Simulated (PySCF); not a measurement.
Parents of the type HO-SiH2-X, proton removed and the species left after one step. Isolated molecules, 0 K electronic values unless said otherwise. One relaxed conformer stands for each flexible species; it need not be the lowest. The site is fixed along the series; a substituent can offer a better one. Strings in code marks are SMILES.

The T1 excitation (TDA) from two functionals at the same geometries (CAM-B3LYP-D3(BJ)/def2-TZVPD), both in PySCF: PBE-D3(BJ)/def2-TZVPD and CAM-B3LYP-D3(BJ)/def2-TZVPD. Excitations are Tamm–Dancoff values on a coarser integration grid.

| species | PBE-D3(BJ)/def2-TZVPD (eV) |
|---|---|
| X = methyl, parent | 6.07 |
| X = iodo, parent (`[SiH2](O)I` (H–O–Si–I torsion 54°)) | 5.07 |
| X = hydroxy, parent (`O[SiH2]O` (H–O–Si–O torsion 66°, O–Si–O–H torsion 66°)) | 6.44 |
| X = ethynyl, parent (`C#C[SiH2]O`) | 4.94 |
| X = borono, parent | 5.23 |
| X = cyanomethyl, parent (`N#CC[SiH2]O`) | 6.11 |

What does CAM-B3LYP-D3(BJ)/def2-TZVPD give for each?


- X = methyl, parent: 6.85
- X = iodo, parent (`[SiH2](O)I` (H–O–Si–I torsion 54°)): 5.50
- X = hydroxy, parent (`O[SiH2]O` (H–O–Si–O torsion 66°, O–Si–O–H torsion 66°)): 7.30
- X = ethynyl, parent (`C#C[SiH2]O`): 5.01
- X = borono, parent: 5.63
- X = cyanomethyl, parent (`N#CC[SiH2]O`): 6.41
Over these rows, drawn at random from the members with no instability flagged (it was tested for open shells, ions and some series alone), PBE minus CAM-B3LYP-D3(BJ): mean -0.47 eV, from -0.87 eV to -0.07 eV.
